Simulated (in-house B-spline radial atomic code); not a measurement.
Radial electron density of U⁺, [Rn] 5f3 7s2. Method: Dirac-Kohn-Sham B97-1, spherical fractional occupations, Fermi nucleus of rms radius 5.8571 fm. Calculated with a radial B-spline atomic code at the basis-set limit.

Caution: exact exchange at fractional occupations of open shells leaves self-interaction of up to several eV.

Columns: r (bohr), 4πr²n(r) (electrons per bohr), bar.

```
0.000275    3.658 #
0.000347    5.189 #
0.000439    7.326 ##
0.000554    10.22 ###
0.000701     14.2 ####
0.000885    19.48 #####
 0.00112    26.54 #######
 0.00141    35.48 #########
 0.00179     47.2 ############
 0.00226    61.22 ###############
 0.00285     77.5 ###################
 0.00361    95.72 ########################
 0.00456    113.8 #############################
 0.00576    129.5 #################################
 0.00728    139.9 ###################################
 0.00919    142.6 ####################################
  0.0116    137.7 ###################################
  0.0147      129 ################################
  0.0186    125.1 ###############################
  0.0234    133.7 ##################################
  0.0296      155 #######################################
  0.0374    174.9 ############################################
  0.0473      175 ############################################
  0.0598    155.4 #######################################
  0.0756    143.7 ####################################
  0.0955    159.5 ########################################
   0.121    172.5 ###########################################
   0.152    145.5 #####################################
   0.193    108.9 ###########################
   0.244    114.4 #############################
   0.308    123.1 ###############################
   0.389    90.02 #######################
   0.491    51.94 #############
   0.621    39.99 ##########
   0.785    33.37 ########
   0.992    21.75 #####
    1.25    13.78 ###
    1.58    9.345 ##
       2    5.336 #
    2.53      2.5 #
     3.2    1.268 
    4.04   0.6998 
     5.1   0.2883 
    6.45  0.06747 
    8.15 0.007692 
    10.3 0.0003688 
      13 6.558e-06
```

On this grid the curve has 4 maxima, near 0.00919, 0.0473, 0.121, 0.308 bohr.

The 5f7/2 radial function P(r) = rR(r), positive near the nucleus, with its small component Q(r) (sign convention: Q ≈ (P' + κP/r)/2c):

```csv
r (bohr),P,Q
0.0186,0.000924,-7.308e-05
0.0296,0.004588,-0.0003523
0.0473,0.02038,-0.001502
0.0756,0.07505,-0.005241
0.121,0.2099,-0.01374
0.193,0.3853,-0.02384
0.308,0.3441,-0.02289
0.491,-0.1405,-0.006102
0.785,-0.7268,0.009521
1.25,-0.837,0.01073
2,-0.5417,0.005361
3.2,-0.2241,0.001618
5.1,-0.05726,0.0003133
8.15,-0.006161,2.779e-05
```

The run behind this took 4.1 s of wall time on one thread (processor not recorded).
